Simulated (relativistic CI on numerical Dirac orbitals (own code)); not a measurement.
Computed by Dirac-Coulomb-Breit CI, KLI orbitals optimised for each configuration, QED by a radiative potential, unscaled Slater integrals (own radial code, finite nucleus).

Configuration list (outside the closed core [Ne]): 3s2, 3s 3p, 3p2, 3s 3d, 3d2, 3p 3d, 3p 4s, 3d 4s, 3s 4s, 3s 4p, 3s 4d, 3s 4f, 3s 5s, 3s 5p, 3s 5d, 4s2, 3s 5f, 3s 5g, 3s 6s, 3s 6p, 3s 6d. Levels of other configurations are missing.

At this charge energies of transitions that change n are usually good to better than 1 %, and those within a shell (Δn = 0) to a few per cent.

Outline of the computed level scheme of Rn LXXV. Lowest level of each configuration: 3s2 1S_0 at 0.00 eV; 3s 3p 3P°_0 at 179.34 eV; 3p2 3P_0 at 426.44 eV; 3s 3d 3D_1 at 1200.42 eV; 3p 3d 3F°_2 at 1392.69 eV; 3d2 3F_2 at 2418.09 eV; 3s 4s 3S_1 at 4651.23 eV; 3s 4p 3P°_0 at 4744.33 eV; 3p 4s 3P°_0 at 4863.45 eV.

Some strong electric-dipole decays among the lowest 43 levels: 3s 4s 1S_0 → 3s 3p 1P°_1 (1.1e+14 s⁻¹); 3p 4s 3P°_0 → 3p2 3P_1 (1.1e+14 s⁻¹); 3s 4s 3S_1 → 3s 3p 3P°_2 (9.2e+13 s⁻¹); 3s 4p 3P°_1 → 3s2 1S_0 (8.5e+13 s⁻¹); 3s 4p 1P°_1 → 3s2 1S_0 (8.1e+13 s⁻¹); 3p 4s 3P°_1 → 3p2 1D_2 (6.7e+13 s⁻¹); 3s 4s 1S_0 → 3s 3p 3P°_1 (2.8e+13 s⁻¹); 3s 4s 3S_1 → 3s 3p 3P°_1 (2.4e+13 s⁻¹).

LS names give the leading component of a level, which can be under half, so a name can repeat, a term be missing and a line seem to break the LS rules.

Cost: the run behind this took 1.1 s of wall time on one thread (processor not recorded).
